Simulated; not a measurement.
Question: Species: Ds1.25+. Configuration: [Rn] 5f14 7s(up 0.5, down 0.5) 6d(up 4, down 3.75) (fractional occupations, a model configuration). All-electron calculation, scalar-relativistic Kohn-Sham, SCAN, spin-polarised, spherical densities, finite nucleus; meta-GGA in the generalised Kohn-Sham scheme; Fermi nuclear charge, rms radius 6.05 fm (estimated from 0.836 A^(1/3) + 0.57 fm). Program: a radial shooting solver on a logarithmic mesh with Libxc functionals. Some entries of the table are withheld. Estimate them.

| orbital | occ. | eigenvalue (eV) | <r> (bohr) |
|---|---|---|---|
| 1s up | 1 | -183107.5 | 0.01015 |
| 1s down | 1 | -183107.5 | 0.01015 |
| 2s up | 1 | -36993.00 | 0.04260 |
| 2s down | 1 | -36992.99 | 0.04260 |
| 2p up | 3 | -28155.63 | 0.04255 |
| 2p down | 3 | -28155.62 | 0.04255 |
| 3s up | 1 | -9886.406 | 0.1110 |
| 3s down | 1 | -9886.403 | 0.1110 |
| 3p up | 3 | -7516.821 | 0.1201 |
| 3p down | 3 | -7516.817 | 0.1201 |
| 3d up | 5 | -6016.564 | 0.1108 |
| 3d down | 5 | -6016.558 | 0.1108 |
| 4s up | 1 | -2807.292 | 0.2370 |
| 4s down | 1 | -2807.283 | 0.2370 |
| 4p up | 3 | -2038.869 | 0.2644 |
| 4p down | 3 | -2038.862 | 0.2644 |
| 4d up | 5 | -1465.147 | 0.2732 |
| 4d down | 5 | -1465.138 | 0.2732 |
| 4f up | 7 | -925.5737 | 0.2602 |
| 4f down | 7 | -925.5648 | 0.2602 |
| 5s up | 1 | -719.3458 | 0.4708 |
| 5s down | 1 | -719.3191 | 0.4708 |
| 5p up | 3 | -466.4944 | 0.5414 |
| 5p down | 3 | -466.4752 | 0.5414 |
| 5d up | 5 | -259.1653 | 0.6123 |
| 5d down | 5 | -259.1474 | 0.6123 |
| 6s up | 1 | -130.4237 | 0.9783 |
| 6s down | 1 | -130.3207 | 0.9781 |
| 5f up | 7 | -69.3146 | 0.7507 |
| 5f down | 7 | -69.2774 | 0.7505 |
| 6p up | 3 | (1) | 1.230 |
| 6p down | 3 | (2) | 1.231 |
| 7s up | 0.5 | (3) | 2.423 |
| 7s down | 0.5 | (4) | 2.421 |
| 6d up | 4 | -18.0444 | 1.809 |
| 6d down | 3.75 | -17.9320 | 1.810 |

Answer: 
(1) 6p up eigenvalue (eV): -65.7347
(2) 6p down eigenvalue (eV): -65.6069
(3) 7s up eigenvalue (eV): -19.1690
(4) 7s down eigenvalue (eV): -19.1026

Time and hardware: the run behind this needed 0.25 s (wall time) on one thread (processor not recorded).
